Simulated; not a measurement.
The numbers below are computed, except where a source is named.
Q: Es2+, 97 electrons, occupied as [Rn] 5f10 7s1 (not the ground configuration). Level of theory: Dirac Kohn-Sham, PBEsol, spin-unpolarised, spherical densities, finite nucleus; open shells fill j = l - 1/2 first; Fermi nuclear charge, rms radius 5.85 fm (estimated from 0.836 A^(1/3) + 0.57 fm) (a radial shooting solver on a logarithmic mesh with Libxc functionals). Some entries of the table are withheld. Estimate them.

orbital,occ.,eigenvalue (hartree),<r^2> (bohr^2),<r> (bohr)
1s1/2,2,-5092.163,0.0002117,0.01221
2s1/2,2,-979.2101,0.003077,0.05033
2p1/2,2,-948.1780,0.002078,0.04025
2p3/2,4,-744.3641,0.003234,0.05149
3s1/2,2,-253.3862,0.01997,0.1315
3p1/2,2,-238.8673,0.01777,0.1229
3p3/2,4,-191.0134,0.02380,0.1430
3d3/2,4,-168.0450,(1),0.1227
3d5/2,6,-158.7749,(2),0.1285
4s1/2,2,(3),(4),0.2840
4p1/2,2,-60.98401,0.09000,0.2809
4p3/2,4,-48.04954,0.1159,0.3194
4d3/2,4,-37.33501,0.1131,(5)
4d5/2,6,-35.02520,0.1210,(6)
4f5/2,6,-20.90281,0.1101,0.3076
4f7/2,8,-20.26534,0.1137,0.3129
5s1/2,2,-16.07265,0.3744,0.5785
5p1/2,2,-13.29037,0.3993,0.5961
5p3/2,4,-9.96205,0.5148,0.6771
5d3/2,4,-5.87782,0.6248,0.7416
5d5/2,6,-5.38327,0.6724,0.7694
6s1/2,2,-2.85043,1.796,1.268
6p1/2,2,-2.01294,2.216,1.404
6p3/2,4,-1.47588,3.089,1.657
5f5/2,6,-0.94472,1.434,1.087
5f7/2,4,-0.87518,1.531,1.121
7s1/2,1,-0.63557,10.98,3.139

A: 
(1) 3d3/2 <r^2> (bohr^2): 0.01768
(2) 3d5/2 <r^2> (bohr^2): 0.01927
(3) 4s1/2 eigenvalue (hartree): -67.74250
(4) 4s1/2 <r^2> (bohr^2): 0.09123
(5) 4d3/2 <r> (bohr): 0.3133
(6) 4d5/2 <r> (bohr): 0.3244

Run time: the calculation behind this needed 0.19 s of wall time on one thread (processor not recorded).
